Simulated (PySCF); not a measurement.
C$_{3}$H$_{4}$ClF (SMILES C/C=C(\F)Cl), singlet, geometry from GFN2-xTB.

PySCF was given this input:
```python
from pyscf import gto, scf, ci

mol = gto.M(
    atom='''
C    -2.37130806   -0.36752349    0.03597479
C    -0.93221824   -0.68950247    0.26273411
C     0.06557179    0.11847253   -0.05039640
F    -0.12648298    1.32269719   -0.61032377
Cl    1.73379927   -0.22003539    0.19662401
H    -2.81883934   -1.11641530   -0.61566339
H    -2.48550712    0.61257885   -0.41740450
H    -2.90762499   -0.38702941    0.98346579
H    -0.69654221   -1.64148670    0.71003288
''',
    basis='cc-pvdz',
    verbose=4,
    max_memory=1800,
)

mf = scf.RHF(mol)
mf.kernel()

myci = ci.CISD(mf, frozen=9)
myci.kernel()
print('E(CISD) = %.10f' % myci.e_tot)
```

What does this run give for the SCF-reference HOMO energy, total energy, SCF-reference HOMO-LUMO gap, SCF-reference Mulliken (on the basis functions themselves) charges in atom order, number of basis functions, nuclear repulsion energy?


```
Property                                                                                                                                                        Value
--------------------------------------------------------------------------------  -----------------------------------------------------------------------------------
SCF-reference HOMO energy                                                                                                                                    -9.87 eV
total energy                                                                                                                                             -675.4991 Eh
SCF-reference HOMO-LUMO gap                                                                                                                                  14.46 eV
SCF-reference Mulliken (on the basis functions themselves) charges in atom order  C1 0.02, C2 -0.13, C3 0.24, F4 -0.26, Cl5 -0.07, H6 0.05, H7 0.05, H8 0.05, H9 0.05
number of basis functions                                                                                                                                          94
nuclear repulsion energy                                                                                                                                  213.3652 Eh
```
